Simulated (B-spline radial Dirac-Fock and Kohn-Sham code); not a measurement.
# Scattering functions of Ds³⁹⁺

System: darmstadtium as Ds³⁹⁺ in the configuration [Xe] 4f14 5d3 (predicted ground configuration).

The run's input, task.json:

```json
{"items": [{
  "Z": 110,
  "q": 39,
  "cfg": [[1, 0, 2], [2, 0, 2], [2, 1, 6], [3, 0, 2], [3, 1, 6], [3, 2, 10], [4, 0, 2], [4, 1, 6], [4, 2, 10], [4, 3, 14], [5, 0, 2], [5, 1, 6], [5, 2, 3]],
  "A": 282,
  "rrms": 6.0522,
  "do": ["scatter"],
  "s": [0.0, 0.06, 0.07, 0.08, 0.1, 0.12, 0.14, 0.17, 0.2, 0.24, 0.29, 0.35, 0.42, 0.51, 0.61, 0.73, 0.87, 1.05, 1.26, 1.51, 1.81, 2.18, 2.61],
  "pz": [0, 0.1, 0.2, 0.3, 0.4, 0.5, 0.6, 0.8, 1.0, 1.2, 1.4, 1.6, 1.8, 2.0, 2.5, 3.0, 4.0, 5.0, 7.0, 10.0, 15.0, 20.0, 30.0, 40.0, 60.0, 100.0],
  "hv_scatter": [1000, 5000, 8047.8, 10000, 30000, 100000, 500000, 1000000]
}]}
```

Run with: `python xray_run.py task.json out`

Calculated with a B-spline atomic structure program, using Dirac-Fock densities. f₀ is the Fourier transform of the spherical electron density, S the Waller-Hartree incoherent function, and s = sin θ/λ.

```csv
s (Å⁻¹),f₀,S
0,71.000,0.000
0.06,70.847,0.128
0.07,70.791,0.174
0.08,70.728,0.226
0.1,70.575,0.352
0.12,70.390,0.505
0.14,70.172,0.683
0.17,69.785,0.997
0.2,69.329,1.363
0.24,68.618,1.927
0.29,67.573,2.737
0.35,66.112,3.835
0.42,64.163,5.246
0.51,61.354,7.182
0.61,57.967,9.398
0.73,53.741,12.046
0.87,48.868,15.048
1.05,43.066,18.724
1.26,37.246,22.676
1.51,31.640,26.773
1.81,26.401,30.872
2.18,21.529,35.175
2.61,17.564,39.624
```

f₀ starts at the number of electrons, 71, and has fallen to half at s ≈ 1.34 Å⁻¹. The sum of ⟨r²⟩ over the electrons is 5.796 bohr².
